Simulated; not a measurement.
Reactions of CH8B2OSi (`BC[SiH2]BO`).

Gas-phase electronic energies from the program, PBE0-D4/def2-TZVP geometries. CCSD(T)/CBS is the MP2 limit (def2-TZVPP, def2-QZVPP) plus CCSD(T) − MP2 in def2-TZVPP, frozen cores. This one scheme is used for every species. Functionals use def2-TZVPP. def2 core potentials past Kr. For Te outer-core shells are correlated without core-valence functions, which leaves a few kJ/mol of doubt a bond. One conformer a species, not always the lowest.

```
                                                       reaction  B2PLYP (kcal/mol)  r2SCAN-D4 (kcal/mol)
                     `BC[SiH2]BO` + CH₃SH → `BSC` + `C[SiH2]BO`              -21.5                 -21.0
                    `BC[SiH2]BO` + `OCO` → `OBOCO` + `BC[SiH3]`              -38.2                 -36.2
                    `BC[SiH2]BO` + `BCl` → `BBCl` + `C[SiH2]BO`                7.3                   7.8
     `BC[SiH2]BO` + `[NH2][AlH2]` → `B[NH][AlH2]` + `C[SiH2]BO`              -26.5                 -24.0
   `BC[SiH2]BO` + `N[SiH2][TeH]` → `B[Te][SiH2]N` + `C[SiH2]BO`              -12.5                 -11.6
            `BC[SiH2]BO` + `O[SiH3]` → `BCO[SiH3]` + `OB[SiH3]`               25.7                  28.0
                      `BC[SiH2]BO` + `CF` → `BC[SiH2]CF` + `BO`               -1.6                   0.0
`BC[SiH2]BO` + `O[SiH2][SiH3]` → `OBO[SiH2][SiH3]` + `BC[SiH3]`              -41.0                 -39.1
`BC[SiH2]BO` + `N=C(O)[SiH3]` → `B/N=C(/O)[SiH3]` + `C[SiH2]BO`              -23.2                 -22.2
                        `BC[SiH2]BO` + BH₃ → `B[SiH2]BO` + `BC`                5.2                   4.4
```

(1) Give the CCSD(T)/CBS values in the same order. (Best estimate.)

Largest T1 diagnostic: 0.016, for `B[SiH2]BO`.

Results:

(1) Computed: -20.4, -36.2, 8.1, -25.0, -12.6, 28.0, -0.8, -39.5, -20.4, 6.1 kcal/mol.

Wall-clock times of runs on species here (4 to 13 atoms): PBE0-D4/def2-TZVPP single point (26 runs), 0.35 to 3.7 s each on 2 to 4 threads; CCSD(T)/def2-QZVPP single point (8 runs), 3.1 to 77 s each on 2 to 4 threads, plus one NVIDIA H100 GPU for 2 of the runs; MP2/def2-QZVPP single point (18 runs), 4.3 to 28 s each on 2 to 4 threads; PBE0-D4/def2-TZVP vibrational analysis (23 runs), 3.1 s to 2.9 min each on 2 to 4 threads. They ran on various AMD EPYC, Arm Neoverse and Intel Xeon processors (where recorded). Some hosts and some GPUs were shared, so the times are rough. The program was a development build.
